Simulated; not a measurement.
Q: The mean radii <r> (bohr) of the occupied orbitals of an atom or ion are listed with their occupations. Calculated with a radial shooting solver on a logarithmic mesh with Libxc functionals: Dirac Kohn-Sham, PBE, spin-unpolarised, spherical densities, finite nucleus; Fermi nuclear charge, rms radius of each element as measured or else 0.836 A^(1/3) + 0.57 fm.

| orbital | occ. | <r> |
|---|---|---|
| 1s1/2 | 2 | 0.01302 |
| 2s1/2 | 2 | 0.05361 |
| 2p1/2 | 2 | 0.04317 |
| 2p3/2 | 4 | 0.05370 |
| 3s1/2 | 2 | 0.1364 |
| 3p1/2 | 2 | 0.1274 |
| 3p3/2 | 4 | 0.1446 |
| 3d3/2 | 4 | 0.1238 |
| 3d5/2 | 4 | 0.1288 |

Name the element and its charge. Open shells, if any, fill j = l - 1/2 first.

A: Z = 95, americium, charge +69: Am69+ in [Ar] 3d8. The 1s radius gives Z: for a bare nucleus <r> = (2 gamma + 1)/(2Z) with gamma = sqrt(1 - (Z/c)^2), 0.01285 bohr for Z = 95, and screening makes it slightly larger (0.01302 here). The occupations add up to 26, and the charge is Z minus that.

The calculation behind this took 0.06 s of wall time on one thread (processor not recorded).
